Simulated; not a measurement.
Reactions of CH4ClFOSi, SMILES `FC(Cl)O[SiH3]`.

Gas-phase electronic energies from the program, PBE0-D4/def2-TZVP geometries. CCSD(T)/CBS adds triple-zeta CCSD(T) − MP2 to the extrapolated MP2 energy (def2 sets, frozen cores). This one scheme is used for every species, atoms too. For atomizations the MP2-based limit and the directly extrapolated one differ by several kJ/mol either way, and by 10 to 25 for some Ge, Se and Sn compounds, so smaller differences from it don't rank the levels. Functionals use def2-TZVPP. B3LYP here is the variant with VWN-RPA as its local correlation; programs differ in this. Open shells (•) are unrestricted, without spin–orbit coupling. Spin–orbit coupling would lower the free atoms: a little for C, Cl, F, O, Si. For Ga outer-core shells are correlated without core-valence functions, so the limit isn't a true one: a few kJ/mol of doubt a bond, and 10 to 20 or more in all where bonds break to atoms. Scalar relativity is left out up to krypton. One conformer a species, not always the lowest.

```json
{"reaction": "`FC(Cl)O[SiH3]` + `[OH][Zn][O][SiH3]` → `[SiH3][O][Zn][O][SiH3]` + `OC(F)Cl`", "ωB97M-V (kJ/mol)": "-26", "B3LYP-D4 (kJ/mol)": "-24", "PBE0-D4 (kJ/mol)": "-27", "CCSD(T)/CBS(def2) (kJ/mol)": "-27"}
{"reaction": "`FC(Cl)O[SiH3]` + `OB(O)O` → `OB(O)O[SiH3]` + `OC(F)Cl`", "ωB97M-V (kJ/mol)": "-9", "B3LYP-D4 (kJ/mol)": "-9", "PBE0-D4 (kJ/mol)": "-10", "CCSD(T)/CBS(def2) (kJ/mol)": "-9"}
{"reaction": "`FC(Cl)O[SiH3]` + `[OH][Ga]([OH])[SH]` → `[OH][Ga]([SH])[O][SiH3]` + `OC(F)Cl`", "ωB97M-V (kJ/mol)": "-20", "B3LYP-D4 (kJ/mol)": "-20", "PBE0-D4 (kJ/mol)": "-22", "CCSD(T)/CBS(def2) (kJ/mol)": "-21"}
{"reaction": "`FC(Cl)O[SiH3]` → C• + Cl• + F• + 4 H• + O• + Si•", "ωB97M-V (kJ/mol)": "3114", "B3LYP-D4 (kJ/mol)": "3084", "PBE0-D4 (kJ/mol)": "3086", "CCSD(T)/CBS(def2) (kJ/mol)": "3105"}
{"reaction": "`FC(Cl)O[SiH3]` + H₂O → `OC(F)Cl` + silanol", "ωB97M-V (kJ/mol)": "-6", "B3LYP-D4 (kJ/mol)": "-4", "PBE0-D4 (kJ/mol)": "-7", "CCSD(T)/CBS(def2) (kJ/mol)": "-2"}
{"reaction": "`FC(Cl)O[SiH3]` → `O[SiH](F)CCl`", "ωB97M-V (kJ/mol)": "-274", "B3LYP-D4 (kJ/mol)": "-268", "PBE0-D4 (kJ/mol)": "-267", "CCSD(T)/CBS(def2) (kJ/mol)": "-287"}
{"reaction": "`FC(Cl)O[SiH3]` + `C=O` → `O=CC(Cl)O[SiH3]` + H–F", "ωB97M-V (kJ/mol)": "-31", "B3LYP-D4 (kJ/mol)": "-32", "PBE0-D4 (kJ/mol)": "-36", "CCSD(T)/CBS(def2) (kJ/mol)": "-44"}
```

Largest T1 diagnostic: 0.016, for `[OH][Zn][O][SiH3]`.

Wall times of runs on species here (2 to 11 atoms): PBE0-D4/def2-TZVPP single point (14 runs), 0.15 to 4.8 s each on 2 to 4 threads, plus one NVIDIA H100 GPU for one of the runs; B97M-V/def2-TZVPP single point (12 runs), 0.45 to 11 s each on 2 to 4 threads, plus one NVIDIA H100 GPU for one of the runs; CCSD(T)/def2-TZVPP single point (12 runs), 0.25 s to 5.2 min each on 2 to 4 threads, plus one NVIDIA H100 GPU for 2 of the runs; PBE0-D4/def2-TZVP vibrational analysis (12 runs), 0.8 s to 3.7 min each on 2 to 4 threads, plus one NVIDIA H100 GPU for one of the runs. They ran on various AMD EPYC and Arm Neoverse processors (where recorded). Some hosts and some GPUs were shared with other jobs. The program was a development build.
